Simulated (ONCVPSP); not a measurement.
**Building the ONCV potential for bismuth (Bi) (LDA (Perdew-Wang 92), scalar-relativistic).**

```json
{"Element": "Bi (Z = 83)", "Generator": "ONCVPSP 4.0.1", "Type": "optimised norm-conserving Vanderbilt (ONCV)", "Functional": "LDA (Perdew-Wang 92)", "Relativity": "scalar-relativistic", "Frozen core": "[Xe] 4f14", "Valence charge": "15", "Reference configuration": "5d10 6s2 6p3", "Partial waves": "6s: rc 1.40 bohr, ncon 4, nbas 8, qcut 5.9 1/bohr, 2 projectors, debl 3.8 Ha; 6p: rc 1.90 bohr, ncon 3, nbas 6, qcut 4.6 1/bohr, 2 projectors, debl 1.6 Ha; 5d: rc 1.35 bohr, ncon 4, nbas 8, qcut 8.2 1/bohr, 2 projectors, debl 3.2 Ha", "Local potential": "polynomial inside 1.15 bohr (lpopt 3, dvloc0 0 Ha)", "Core correction": "Teter function fitted to the true core (icmod 2), fcfact 0.35"}
```

All-electron outer shells of the reference configuration (LDA (PZ), scalar-relativistic, ld1.x):

```tsv
shell	level (eV)	outermost node (bohr)	outermost maximum (bohr)
4f	-152.95	–	0.34
5p	-95.96	0.48	0.86
5d	-27.18	0.51	1.03
6s	-14.76	0.98	1.86
6p	-4.77	1.14	2.44
```

(1) Is a potential produced?

Answers

(1) No. ONCVPSP 4.0.1 stopped with "optimize: ERROR ps0norm > uunorm, code will stop": the continuity conditions at rc already need more norm inside rc than the all-electron wave has, so norm conservation cannot be met. It happened in the s channel.

The ONCVPSP run behind this lasted 0.42 s of wall time on one thread (processor not recorded).
